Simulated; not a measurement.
The program was given this input:
Input:
```yaml
crystal:
  periodic: [false, false, false]
  atoms:
    - {symbol: C, position_ang: [-0.00149191, 0.04693566, -1.12182869]}
    - {symbol: Cl, position_ang: [0.00086957, -0.02735682, 0.65386656]}
    - {symbol: H, position_ang: [-0.03217621, 1.09066645, -1.41847283]}
    - {symbol: H, position_ang: [0.90554001, -0.42739850, -1.48323349]}
    - {symbol: H, position_ang: [-0.87919504, -0.47981606, -1.48305307]}
basis:
  gaussian:
    orbitals: 6-31G__.json
magnetization: {spin_polarized: false}
correlation: {method: ccsd_t}
```
The basis file holds 6-31G** in the JSON format of the Basis Set Exchange.

Q: What does this run give for the MP2 correlation energy, T1 diagnostic, coupled-cluster correlation energy (without the perturbative part), number of basis functions, total energy?

A: 
```
Quantity                                                                  Result
------------------------------------------------------------------  ------------
MP2 correlation energy                                                -0.2804 Eh
T1 diagnostic                                                              0.007
coupled-cluster correlation energy (without the perturbative part)    -0.3094 Eh
number of basis functions                                                     49
total energy                                                        -499.4146 Eh
```
